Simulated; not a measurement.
Reactions of CH$_{6}$AlClGe, SMILES `[CH3][GeH2][AlH][Cl]`.

Isolated molecules relaxed with PBE0-D4/def2-TZVP; ΔE leaves out vibrations. CCSD(T)/CBS is the MP2 limit (def2-TZVPP, def2-QZVPP) plus CCSD(T) − MP2 in def2-TZVPP, frozen cores. This one scheme is used for every species, atoms too. Functionals use def2-TZVPP. B3LYP here is the variant with VWN-RPA as its local correlation; programs differ in this. No spin–orbit coupling; open shells (•) take unrestricted orbitals. Spin–orbit coupling would lower the free atoms: a little for Al, C, Cl; clearly for Ge. For Ge outer-core shells are correlated without core-valence functions, so the limit isn't a true one: a few kJ/mol of doubt a bond, and 10 to 20 or more in all where bonds break to atoms. Scalar relativity is left out up to krypton. Each species was taken in one conformer, which may not be the lowest.

```tsv
reaction	B3LYP-D4 (eV)	r2SCAN-D4 (eV)
`[CH3][GeH2][AlH][Cl]` → `[Cl][AlH][GeH3]` + `[CH2]` (triplet)	4.70	4.54
`[CH3][GeH2][AlH][Cl]` + CH₃SH → `C[S][AlH][Cl]` + `[CH3][GeH3]`	-0.86	-0.91
`[CH3][GeH2][AlH][Cl]` + H–F → `[CH3][GeH2][F]` + `[AlH2][Cl]`	-0.42	-0.41
`[CH3][GeH2][AlH][Cl]` + `OBS` → `SB[O][AlH][Cl]` + `[CH3][GeH3]`	-1.27	-1.24
`[CH3][GeH2][AlH][Cl]` + `O=CO` → `[CH3][GeH2][O]C=O` + `[AlH2][Cl]`	-0.18	-0.14
`[CH3][GeH2][AlH][Cl]` + H₂ → `[Cl][AlH][GeH3]` + CH₄	-0.47	-0.45
`[CH3][GeH2][AlH][Cl]` → `[AlH2][Cl]` + `[CH3][GeH]`	1.84	2.14
`[CH3][GeH2][AlH][Cl]` → Al• + C• + Cl• + Ge• + 6 H•	31.80	32.18
`[CH3][GeH2][AlH][Cl]` + `CS[Si]S` → `CS[Si]SC` + `[Cl][AlH][GeH3]`	0.59	0.62
`[CH3][GeH2][AlH][Cl]` + `C[SiH2]O` → `C[SiH2][O][GeH2][CH3]` + `[AlH2][Cl]`	-0.21	-0.15
```

**Question.** Give the CCSD(T)/CBS values in the same order. (Estimate.)

**Answer.** Computed: 4.80, -0.88, -0.33, -1.24, -0.18, -0.41, 1.99, 32.16, 0.65, -0.19 eV.

Largest T1 diagnostic: 0.018, for Al•.

Wall times of runs on species here (2 to 15 atoms): PBE0-D4/def2-TZVPP single point (20 runs), 0.05 to 8.5 s each on 2 to 4 threads, plus one NVIDIA H100 GPU for one of the runs; PBE0-D4/def2-TZVP vibrational analysis (16 runs), 0.15 s to 3.5 min each on 2 to 4 threads. They ran on various AMD EPYC, Arm Neoverse and Intel Xeon processors (where recorded). Some hosts and some GPUs were shared with other jobs. The program was a development build.
